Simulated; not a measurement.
A set of 12 reactions (ligand exchange), with CCSD(T)/CBS values in kJ/mol:

| reaction | ΔE |
| --- | --- |
| `[SiH3][O][GeH2][SiH3]` + `[OH][GeH2][OH]` → `[OH][GeH2][O][SiH3]` + `[SiH3][O][GeH3]` | -89.6 |
| `CO[SiH](C)Cl` + H–F → `CO[SiH](C)F` + HCl | -43.6 |
| `SB(S)Cl` + NH₃ → `NB(S)S` + HCl | -16.5 |
| `O=CO[SiH2][SiH3]` + `[NH2][AlH2]` → `[AlH2][NH][SiH2][SiH3]` + `O=CO` | 29.5 |
| `NC(F)(F)O[SiH3]` + `[CH3][Ga]([CH3])[OH]` → `[CH3][Ga]([CH3])[O][SiH3]` + `NC(O)(F)F` | -20.5 |
| `CN(C)[Si]Br` + HCl → `CN(C)[Si]Cl` + HBr | 1.9 |
| `[ZnH][C]1=C[SiH2]1` + `BNC` → `B[N](C)[ZnH]` + `C1=C[SiH2]1` | -2.1 |
| `NC(F)[SiH2]O` + CH₃SH → `CS[SiH2]O` + `NCF` | -95.2 |
| `F[SiH2]C=S` + `C=C[SiH2]O` → `C=C[SiH2]O[SiH2]F` + `C=S` | -129.9 |
| `OB[SiH3]` + `CS[Si]O` → `CS[Si]O[SiH3]` + `BO` | -115.4 |
| `CB[SiH2]S` + `O[SiH3]` → `[SiH3]O[SiH2]S` + `BC` | -132.6 |
| `C[SiH](F)P` + `[PH2][GaH2]` → `P[PH][GaH2]` + `C[SiH2]F` | 14.7 |

Calculated with an electronic-structure code (gas phase, PBE0-D4/def2-TZVP geometries, no zero-point term in ΔE). CBS: MP2 limit from def2 TZ/QZ plus the TZ coupled-cluster correction, frozen cores. This one scheme is used for every species. Functionals use def2-TZVPP. B3LYP here is the variant with VWN-RPA as its local correlation; programs differ in this. For Br, Ga, Ge outer-core shells are correlated without core-valence functions, which leaves a few kJ/mol of doubt a bond. Scalar relativity is left out up to krypton. Each species was taken in one conformer, which may not be the lowest.

Problem. Give the mean, mean absolute and largest difference (level minus CCSD(T)/CBS, kJ/mol) for: PBE-D4, r2SCAN-D4, PBE0-D4, ωB97X-V, B2PLYP, PBE0, B3LYP, HF/def2-TZVPP, MP2/def2-TZVPP, CCSD/def2-TZVPP, CCSD(T)/def2-TZVPP, HF/CBS(def2), MP2/CBS(def2), CCSD/CBS(def2). (Best estimate.)

Solution. The calculation gave: 
```
             level   mean  mean absolute  largest
            PBE-D4    8.3            9.5     23.4
         r2SCAN-D4    1.4            2.8      6.4
           PBE0-D4    4.6            6.5     15.2
           ωB97X-V    0.8            2.6      8.3
            B2PLYP   -1.3            3.0     -8.5
              PBE0    5.0            6.8     18.8
             B3LYP    0.6            3.9    -12.4
     HF/def2-TZVPP   -9.4           13.3    -27.4
    MP2/def2-TZVPP   -2.4            3.3     -8.2
   CCSD/def2-TZVPP   -2.0            3.8      8.5
CCSD(T)/def2-TZVPP   -0.8            1.8     -4.6
      HF/CBS(def2)  -10.6           14.4    -30.4
     MP2/CBS(def2)   -1.5            4.0     -7.9
    CCSD/CBS(def2)   -1.2            2.0      4.2
```

The largest T1 diagnostic in the set is 0.016, for `C=S` (customary mark 0.02).

CCSD(T)/CBS is a level of theory with its own doubt, and the functionals carry their triple-zeta basis error, so these figures describe this set and don't rank the functionals.

Wall times of runs on species here (2 to 14 atoms): PBE-D4/def2-TZVPP single point (46 runs), 0.2 to 5.5 s each on 2 to 4 threads, plus one NVIDIA H100 GPU for 2 of the runs; r2SCAN-D4/def2-TZVPP single point (46 runs), 0.5 to 10 s each on 2 to 4 threads, plus one NVIDIA H100 GPU for 2 of the runs; PBE0-D4/def2-TZVP relaxation (46 runs), 0.65 s to 2 min each on 2 to 4 threads, plus one NVIDIA H100 GPU for 2 of the runs; PBE0-D4/def2-TZVP vibrational analysis (38 runs), 1.2 s to 4 min each on 2 to 4 threads, plus one NVIDIA H100 GPU for 2 of the runs. They ran on various AMD EPYC, Arm Neoverse and Intel Xeon processors (where recorded). Some hosts and some GPUs were shared with other jobs. The program was a development build.
